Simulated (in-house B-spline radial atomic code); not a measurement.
The rutherfordium ion Rf⁺: [Xe] 4f14 5d10 5f14 6s2 (6p1/2)2 (6p3/2)3 6d2 7s2 (with a hole in an inner shell)

All numbers are computed (Dirac-Kohn-Sham PBE0, spherical fractional occupations; Fermi nucleus of rms radius 5.95324 fm) with a radial B-spline atomic code at the basis-set limit, not measured.

Screening seen three ways: the hydrogenic charge with the same mean radius, Z_r = [3n² - l(l+1)]/(2<r>), the one with the same energy, Z_e = n√(-2ε), and Slater's rules. Values are occupation-weighted means over j. An effective charge above Z reflects the relativistic contraction of the inner shells.

```
shell  electrons   ε (eV)  <r> (bohr)     Z_r     Z_e  Slater
   1s          2  -157370     0.01125  133.37  107.55  103.70
   2s          2   -30937     0.04625  129.73   95.37   99.85
   2p          6   -25212     0.04464  112.01   86.09   99.85
   3s          2    -8137      0.1214  111.22   73.37   92.75
   3p          6  -6556.7      0.1273   98.20   65.86   92.75
   3d         10  -5111.6      0.1187   88.44   58.15   82.85
   4s          2  -2238.4      0.2612   91.88   51.31   76.25
   4p          6  -1714.3      0.2841   80.95   44.90   76.25
   4d         10  -1181.2      0.2969   70.74   37.27   64.85
   4f         14     -706      0.2855   63.06   28.81   53.45
   5s          2  -543.46      0.5271   71.15   31.60   46.35
   5p          6  -370.29      0.5954   61.31   26.08   46.35
   5d         10  -186.97      0.6905   49.96   18.54   32.85
   6s          2  -91.518       1.142   47.29   15.56   14.70
   6p          5  -49.751       1.412   37.54   11.47   14.70
   5f         14  -31.377      0.9338   33.73    7.59   21.45
   7s          2  -13.922       2.974   24.71    7.08    4.00
   6d          2  -9.8224       2.394   21.30    5.10    4.65
```

The least bound orbital is 6d5/2 at -9.345 eV, while the most diffuse is 7s1/2 (<r> = 2.974 bohr against 2.462 bohr): energy order and size order differ. The part-filled 6p shell lies below the filled 7s shell in orbital energy.

For the 1s electron the small component carries 17.1 % of the norm, the zero-frequency Breit interaction raises the level by 794.4 eV, self-energy by 590.6 eV, and vacuum polarisation lowers it by 179.9 eV.

Caution: exact exchange at fractional occupations of open shells leaves self-interaction of up to several eV.

Timing: the calculation behind this took 1.8 s of wall time on one thread (processor not recorded).
